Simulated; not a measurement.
The numbers below are computed, except where a source is named.
Valence configurations of neutral thorium (all share [Rn]). Level of theory: Dirac Kohn-Sham, PBE, spin-unpolarised, spherical densities, finite nucleus; open shells are shared between the two j in proportion to 2j + 1; Fermi nuclear charge, rms radius 5.7848 fm (a radial shooting solver on a logarithmic mesh with Libxc functionals). Energies are relative to 6d2 7s2; eigenvalues in eV.

| valence | E (eV) | e(5f5/2) | e(5f7/2) | e(6d3/2) | e(6d5/2) | e(7p1/2) |
|---|---|---|---|---|---|---|
| 6d2 7s2 | 0.000 | - | - | -3.403 | -2.884 | - |
| 5f1 6d1 7s2 | 0.339 | -1.505 | -0.943 | -2.637 | -2.210 | - |
| 5f1 6d2 7s1 | 2.101 | -0.796 | -0.250 | -2.199 | -1.805 | - |
| 6d2 7s1 7p1 | 3.183 | - | - | -4.413 | -3.857 | -2.350 |
| 5f0.5 6d2 7s1.5 | 0.727 | -2.265 | -1.663 | -2.736 | -2.282 | - |
| 6d3 7s1 | 1.413 | - | - | -2.821 | -2.339 | - |
| 5f0.5 6d1 7s1.5 7p1 | 2.361 | -4.455 | -3.832 | -4.298 | -3.770 | -2.404 |
| 6d1 7s2 7p1 | 2.189 | - | - | -5.078 | -4.482 | -2.604 |
| 6d4 | 2.984 | - | - | -2.338 | -1.891 | - |

NIST lists [Rn] 6d2 7s2 as the ground configuration; this level of theory agrees among the configurations tried. The energies are those of spherical spin-averaged densities, not of single terms. No valid solution was reached for [Rn] 5f2 6d1 7s1.

Cost: 10 timed runs behind this (1 unconverged or failed) lasted 0.18 to 2.1 s of wall time each (median 0.2 s), on one thread (processor not recorded).
